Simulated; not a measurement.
CH8O2Si2 can be A, `C[SiH2][SiH](O)O`, or B, `C[SiH](O)O[SiH3]`.

Computed with an electronic-structure code on PBE0-D4/def2-TZVP structures; ΔE is electronic, products minus reactants. CBS: MP2 limit from def2 TZ/QZ plus the TZ coupled-cluster correction, frozen cores. Functionals use def2-TZVPP. B3LYP here is the variant with VWN-RPA as its local correlation; programs differ in this. One conformer a species, not always the lowest.

Q: Which isomer does CCSD(T)/CBS put lower? Give the gap. (An estimate is asked.)

A: the program gave: B, by 131.6 kJ/mol.

Q: Give E(B) − E(A) in kJ/mol with MP2/def2-TZVPP, r2SCAN-D4, PBE0-D4, PBE-D4, B2PLYP, B3LYP, B3LYP-D4. (Estimate.)

A: the program gave: MP2/def2-TZVPP -138.7, r2SCAN-D4 -126.6, PBE0-D4 -114.0, PBE-D4 -103.8, B2PLYP -135.1, B3LYP -130.1, B3LYP-D4 -130.8. None reverses the order clearly.

Largest T1 diagnostic: 0.012.

In def2-TZVPP, CCSD(T) changes the Hartree–Fock value by +26.4 kJ/mol (the triples alone add +3.8 kJ/mol) and MP2 changes it by +20.1 kJ/mol. From PBE to PBE0 (25 % exact exchange), in def2-TZVPP and without D4, E(B) − E(A) moves by −10.3 kJ/mol.

Wall-clock times of runs on species here (13 atoms): PBE-D4/def2-TZVPP single point (2 runs), 1.5 to 1.9 s each; PBE0-D4/def2-TZVP relaxation (2 runs), 46 to 52 s each. They ran on one NVIDIA H100 GPU, with 2 threads of AMD EPYC 7R13. The hosts and some GPUs were shared with other jobs. The program was a development build.
